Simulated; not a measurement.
Polarisability of the radon ion Rn6+, [Hg], at imaginary frequency. Calculated with a radial shooting solver on a logarithmic mesh with Libxc functionals: scalar-relativistic Kohn-Sham, LDA (Slater exchange, Perdew-Wang correlation), spin-polarised, spherical densities, finite nucleus; Fermi nuclear charge, rms radius 5.6915 fm. Response by self-consistent Sternheimer equations with the Hartree and adiabatic LDA kernel, the relativistic mass of each level held fixed and spin-orbit coupling left out.

w (hartree)  alpha1(iw) (bohr^3)  alpha2(iw) (bohr^5)
0.00266                    4.546                7.599
0.0143                     4.545                7.599
0.0360                     4.540                7.596
0.0697                     4.523                7.586
0.118                      4.481                7.561
0.186                      4.391                7.506
0.280                      4.215                7.390
0.413                      3.907                7.162
0.605                      3.433                6.730
0.892                      2.818                5.969
1.35                       2.144                4.790
2.12                       1.482                3.305
3.59                      0.8578                1.862
6.94                      0.3577               0.7594
17.5                     0.09076               0.1610

Static values: alpha1 = 4.546 bohr^3 (0.6736 angstrom^3; uncoupled 8.224), alpha2 = 7.599 bohr^5, alpha3 = 31.60 bohr^7. C6 = 20.78, C8 = 204.7, triple-dipole C9 = 63.01 atomic units. One-pole (London) frequency 4 C6 / (3 alpha1^2) = 1.341 hartree, against 3.150 for minus the highest occupied eigenvalue.

The run behind this took 2.1 s of wall time on one thread (processor not recorded).
